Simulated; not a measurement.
`C[SiH]1CS1`. Charge 0, multiplicity 1.

| atom | x (Å) | y (Å) | z (Å) |
| --- | --- | --- | --- |
| C1 | 0.428 | 1.513 | 0.183 |
| Si2 | -0.277 | -0.161 | 0.562 |
| C3 | -0.356 | -1.469 | -0.729 |
| S4 | 0.955 | -1.849 | 0.545 |
| H5 | 0.878 | 1.952 | 1.076 |
| H6 | 1.197 | 1.431 | -0.587 |
| H7 | -0.356 | 2.189 | -0.169 |
| H8 | -1.363 | -0.130 | 1.569 |
| H9 | -1.165 | -2.192 | -0.732 |
| H10 | 0.057 | -1.283 | -1.716 |

(1) What are the harmonic wavenumbers in cm⁻¹ at PBE0-D4/def2-TZVP (finite differences of forces, unscaled)? (An estimate is asked.)

(2) Is this a minimum?

(3) Give the ideal-gas thermochemistry at 298.15 K and 1 bar (rigid rotor, harmonic oscillator; point group C1, symmetry number 1).

(4) And at 400, 500, 600, 800 and 1000 K?

## Answers

(1) Computed: 141, 186, 211, 507, 566, 593, 673, 702, 784, 816, 827, 915, 962, 1012, 1275, 1421, 1441, 1447, 2243, 3052, 3122, 3135, 3152, 3205.

(2) Yes, all 24 modes are real.

(3) Zero-point energy 193.7 kJ/mol; H(298) − E = 211.4 kJ/mol; entropy 316.4 J/(mol·K), of which translation 165.0, rotation 108.0, vibration 43.3; G(298) − E = 117.1 kJ/mol.

(4) 
| T (K) | H − E (kJ/mol) | S (J/mol/K) | G − E (kJ/mol) |
| --- | --- | --- | --- |
| 400 | 222.0 | 346.8 | 83.3 |
| 500 | 234.3 | 374.2 | 47.2 |
| 600 | 248.1 | 399.2 | 8.6 |
| 800 | 279.0 | 443.5 | -75.8 |
| 1000 | 313.2 | 481.6 | -168.4 |

Wall times of runs on this molecule (10 atoms): PBE0-D4/def2-TZVP relaxation, 38 s; PBE0-D4/def2-TZVP vibrational analysis, 3.3 min. They ran on 2 threads of Arm Neoverse V1. The hosts were shared, and the program was a development build.
